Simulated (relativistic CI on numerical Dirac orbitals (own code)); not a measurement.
# Inner-shell lines of At LXIX

Computed by Dirac-Coulomb-Breit CI, KLI orbitals optimised for each configuration, a model potential for QED, unscaled Slater integrals (own radial code, finite nucleus).

Configuration list (outside the closed core 1s2 2p6): 2s2 3s2 3p5, 2s 3s2 3p6, 2s 3s2 3p5 4p, 2s2 3s 3p6, 2s 3s 3p6 4p. Levels of other configurations are missing.

The table holds the strongest lines. The upper levels have an inner-shell vacancy. Auger decay, open to those above the ionisation limit, is not computed, and radiative decays to configurations outside the model are missing too. Absolute energies can be off by a few tenths of a per cent, so close lines can change order. LS names give the leading component, which can be well under half, for lower levels too. Brackets number the levels in order of energy.

```tsv
λ (Å)	Upper	Lower	A (s⁻¹)	gA (s⁻¹)
0.876334	2s 3s2 3p6 2S_1/2 [4]	2s2 3s2 3p5 2P°_1/2 [2]	1.10e+15	2.20e+15
0.835757	2s 3s2 3p6 2S_1/2 [4]	2s2 3s2 3p5 2P°_3/2 [1]	1.25e+15	2.50e+15
0.676876	2s 3s 3p6 4p 4P°_3/2 [20]	2s2 3s 3p6 2S_1/2 [3]	2.55e+14	1.02e+15
0.67649	2s 3s2 3p5 4p 4P_3/2 [5]	2s2 3s2 3p5 2P°_3/2 [1]	1.09e+14	4.37e+14
0.676432	2s 3s2 3p5 4p 2D_5/2 [6]	2s2 3s2 3p5 2P°_3/2 [1]	2.69e+14	1.61e+15
0.676216	2s 3s2 3p5 4p 2P_1/2 [7]	2s2 3s2 3p5 2P°_3/2 [1]	2.84e+14	5.69e+14
0.676162	2s 3s2 3p5 4p 2D_3/2 [8]	2s2 3s2 3p5 2P°_3/2 [1]	1.55e+14	6.19e+14
0.67591	2s 3s2 3p5 4p 2D_3/2 [17]	2s2 3s2 3p5 2P°_1/2 [2]	2.69e+14	1.08e+15
0.675325	2s 3s 3p6 4p 2P°_1/2 [25]	2s2 3s 3p6 2S_1/2 [3]	2.14e+14	4.28e+14
0.675091	2s 3s2 3p5 4p 4P_1/2 [18]	2s2 3s2 3p5 2P°_1/2 [2]	2.13e+14	4.25e+14
0.666957	2s 3s 3p6 4p 2P°_3/2 [27]	2s2 3s 3p6 2S_1/2 [3]	2.29e+14	9.17e+14
0.666866	2s 3s 3p6 4p 2P°_1/2 [28]	2s2 3s 3p6 2S_1/2 [3]	3.43e+14	6.86e+14
0.666648	2s 3s2 3p5 4p 2P_3/2 [10]	2s2 3s2 3p5 2P°_3/2 [1]	1.56e+14	6.22e+14
0.66651	2s 3s2 3p5 4p 2P_1/2 [11]	2s2 3s2 3p5 2P°_3/2 [1]	2.46e+14	4.92e+14
0.666481	2s 3s2 3p5 4p 2D_5/2 [12]	2s2 3s2 3p5 2P°_3/2 [1]	3.01e+14	1.80e+15
0.66636	2s 3s2 3p5 4p 2D_5/2 [13]	2s2 3s2 3p5 2P°_3/2 [1]	5.78e+13	3.47e+14
0.666187	2s 3s2 3p5 4p 2P_3/2 [14]	2s2 3s2 3p5 2P°_3/2 [1]	2.13e+14	8.53e+14
0.665997	2s 3s2 3p5 4p 2P_1/2 [23]	2s2 3s2 3p5 2P°_1/2 [2]	3.65e+14	7.29e+14
0.665956	2s 3s2 3p5 4p 2D_3/2 [24]	2s2 3s2 3p5 2P°_1/2 [2]	3.61e+14	1.44e+15
0.665498	2s 3s 3p6 4p 2P°_3/2 [29]	2s2 3s 3p6 2S_1/2 [3]	1.30e+14	5.21e+14
```

Run time: the calculation behind this took 0.29 s of wall time on one thread (processor not recorded).
